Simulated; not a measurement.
Consider the redistribution: `C[CH](C)[AlH][Cl]` + `CC(C)[O][GaH][F]` → `C[CH](C)[Al]([Cl])[CH](C)C` + `[OH][GaH][F]`.

Gas-phase electronic energies from the program, PBE0-D4/def2-TZVP geometries. CCSD(T)/CBS adds triple-zeta CCSD(T) − MP2 to the extrapolated MP2 energy (def2 sets, frozen cores). Functionals use def2-TZVPP. B3LYP here is the variant with VWN-RPA as its local correlation; programs differ in this. For Ga outer-core shells are correlated without core-valence functions, which leaves a few kJ/mol of doubt a bond. Scalar relativity is left out up to krypton. One conformer a species, not always the lowest.

CCSD(T)/CBS gives -11.2 kcal/mol.

(1) Another level gave -9.1 kcal/mol. Which?
A. SCS-MP2/def2-TZVPP
B. B3LYP/def2-TZVPP
C. MP2/def2-TZVPP
D. HF/def2-TZVPP

Largest T1 diagnostic among the species: 0.015.

## Answers

(1) B. B3LYP -9.1, MP2/def2-TZVPP -12.5, HF/def2-TZVPP -6.4, SCS-MP2/def2-TZVPP -10.9 kcal/mol.

In def2-TZVPP, CCSD(T) changes the Hartree–Fock value by −4.0 kcal/mol (the triples alone add −0.3 kcal/mol) and MP2 changes it by −6.1 kcal/mol.

CCSD(T)/CBS has its own doubt, a few kJ/mol and more with outer-core shells, so smaller differences from it don't rank the levels.

Wall-clock times of runs on species here: PBE0-D4/def2-TZVP vibrational analysis (2 runs), 46 s to 3.1 min each. They ran on 2 to 4 threads (processor not recorded). Development build of the program.
